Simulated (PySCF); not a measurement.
Geometries of 2 isomers of C3H7BO2, from PBE0-D3(BJ)/def2-SVP geometry optimisation, gas phase (PySCF 2.14.0). One conformer each, no zero-point energy, no frequencies.

Question: Which isomer lies lower at this level?
A.
```xyz
13
angstrom
B     -0.603    1.621    0.217
O      0.741    1.440    0.125
C      1.267    0.162   -0.167
C      0.332   -0.939    0.294
C     -1.058   -0.691   -0.261
O     -1.502    0.618    0.031
H     -1.018    2.722    0.480
H      2.250    0.082    0.323
H      1.441    0.088   -1.256
H      0.290   -0.947    1.397
H      0.706   -1.923   -0.026
H     -1.066   -0.836   -1.356
H     -1.788   -1.396    0.165
```
B.
```xyz
13
angstrom
O      1.067    1.604   -0.185
B      1.172    0.246   -0.216
O      2.409   -0.292   -0.450
C     -0.113   -0.608    0.014
C     -1.438   -0.076   -0.494
C     -1.171   -0.088    0.967
H      1.919    2.026   -0.339
H      2.398   -1.252   -0.456
H     -0.011   -1.699   -0.013
H     -1.422    0.888   -1.010
H     -2.151   -0.798   -0.900
H     -0.972    0.868    1.459
H     -1.696   -0.818    1.587
```

Answer: B. That is `OB(O)C1CC1` (cyclopropylboronic acid), 4.6 kcal/mol below the other.

| SMILES | atoms numbered as above | E (Eh) | relative (kcal/mol) | relative (kJ/mol) | dipole (D) |
| --- | --- | --- | --- | --- | --- |
| OB(O)C1CC1 | [OH:1][B:2]([OH:3])[CH:4]1[CH2:5][CH2:6]1 | -293.37885 | 0.0 | 0.0 | 1.37 |
| B1OCCCO1 | [BH:1]1[O:2][CH2:3][CH2:4][CH2:5][O:6]1 | -293.37156 | 4.6 | 19.1 | 3.14 |

As drawn, the lower has a three-membered ring and an O–H bond, which the higher lacks.

Of two timed runs behind this (PBE0-D3(BJ)/def2-SVP geometry optimisation; inputs of 13 atoms), the shorter took 19 s of wall time and the longer 22 s, on one thread of Intel Xeon Platinum 8488C (where recorded). Some hosts were shared with other jobs.
